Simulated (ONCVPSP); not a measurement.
**Configuration tests for plutonium (Pu) (ONCV)**

| Property | Result |
| --- | --- |
| Element | plutonium |
| Generator | ONCVPSP 4.0.1 |
| Type | optimised norm-conserving Vanderbilt (ONCV) |
| Functional | PW91 |
| Relativity | scalar-relativistic |
| Frozen core | [Xe] 4f14 5d10 |
| Valence charge | 16 |
| Reference configuration | 5f6 6s2 6p6 7s1.75 7p0.25 |
| Partial waves | 6s+7s: rc 2.40 bohr, ncon 3, nbas 7, qcut 5.8 1/bohr, 3 projectors, debl 2.1 Ha; 6p+7p: rc 2.35 bohr, ncon 5, nbas 9, qcut 6 1/bohr, 2 projectors; d scattering state at 0.25 Ha: rc 2.55 bohr, ncon 4, nbas 8, qcut 3.7 1/bohr, 2 projectors, debl 0.7 Ha; 5f: rc 1.55 bohr, ncon 3, nbas 7, qcut 10.7 1/bohr, 3 projectors, debl 0.9 Ha |
| Local potential | polynomial inside 1.35 bohr (lpopt 4, dvloc0 4 Ha) |
| Core correction | Teter function, fcfact 2.5, rcfact 1.65 |

In the d channel the program set the typed energies aside and used 0.050, 0.750 Ha.

Energies are relative to the spin-unpolarised reference configuration 5f6 6s2 6p6 7s1.75 7p0.25; without spin polarisation the order of configurations can differ from experiment.

(1) Give the all-electron excitation energy and the error of the potential for: 5f6 6s2 6p6 7s2 7p0; 5f6 6s2 6p6 7s1 7p0; 5f6 6s2 6p6 7s0 7p0; 5f6 6s2 6p6 6d1 7s1 7p0.

Levels in the configuration 5f6 6s2 6p6 7s0 7p0:

| level | all-electron (eV) | pseudo (eV) |
| --- | --- | --- |
| 5f | -15.287 | -15.303 |
| 6s | -62.508 | -62.497 |
| 6p | -35.813 | -35.807 |

Results:

(1)

| valence configuration | charge | ΔE all-electron (eV) | error AE − PS (meV) |
| --- | --- | --- | --- |
| 5f6 6s2 6p6 7s2 7p0 | 0 | -0.730 | +0.6 |
| 5f6 6s2 6p6 7s1 7p0 | +1 | 5.640 | -4.1 |
| 5f6 6s2 6p6 7s0 7p0 | +2 | 17.401 | -15 |
| 5f6 6s2 6p6 6d1 7s1 7p0 | 0 | 1.825 | -11 |

The ONCVPSP run behind this took 9.2 s of wall time on one thread (processor not recorded).
